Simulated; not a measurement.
Values are calculated unless marked as measured or tabulated.
H, 1 electrons, occupied as 1s1.

Code: a radial shooting solver on a logarithmic mesh with Libxc functionals. Model: non-relativistic Kohn-Sham, r2SCAN, spin-polarised, spherical densities, point nucleus; open shells are filled with parallel spins first; meta-GGA in the generalised Kohn-Sham scheme.

Energy parts (eV):
part                   energy
total                 -13.610
kinetic                13.610
electron-nucleus      -27.211
Hartree                 8.445
exchange-correlation   -8.455

Orbitals (lengths in bohr, moments of r in powers of bohr):
\begin{tabular}{lrrrr}
orbital & occ. & eigenvalue (eV) & <r> & <r^2> \\ \hline
1s up & 1 & -8.0258 & 1.517 & 3.105 \\
\end{tabular}

The highest occupied level is 1s up at -8.026 eV. Summed over all electrons, <r^2> = 3.105 bohr^2, which gives a Langevin (diamagnetic) susceptibility term of -2.46 x 10^-6 cm^3/mol.

Time and hardware: the calculation behind this took 0.05 s of wall time on one thread (processor not recorded).
